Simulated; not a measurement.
The numbers below are computed, except where a source is named.
Correlation energies from several functionals, in hartree. Species: Cu [Ar] 3d10 4s1; Xe [Xe]. Level of theory: non-relativistic Kohn-Sham, exchange-only B88, spin-polarised, spherical densities, point nucleus (a radial shooting solver on a logarithmic mesh with Libxc functionals). Every spin shell is full or empty, so the densities are truly spherical. Functionals are evaluated on that one density, not self-consistently.

functional       Cu       Xe
PW92        -2.5412  -5.1764
PZ          -2.5363  -5.1771
Wigner      -1.5119  -2.8808
Chachiyo    -2.5012  -5.1091
PBE         -1.3387  -2.9141
PW91        -1.4538  -3.1449
AM05        -2.3380  -4.8268
B95         -1.5965  -3.5518
Tao-Mo      -1.2751  -2.8158

Timing: of two timed runs behind this, the shorter took 0.48 s of wall time and the longer 0.49 s, on one thread (processor not recorded).
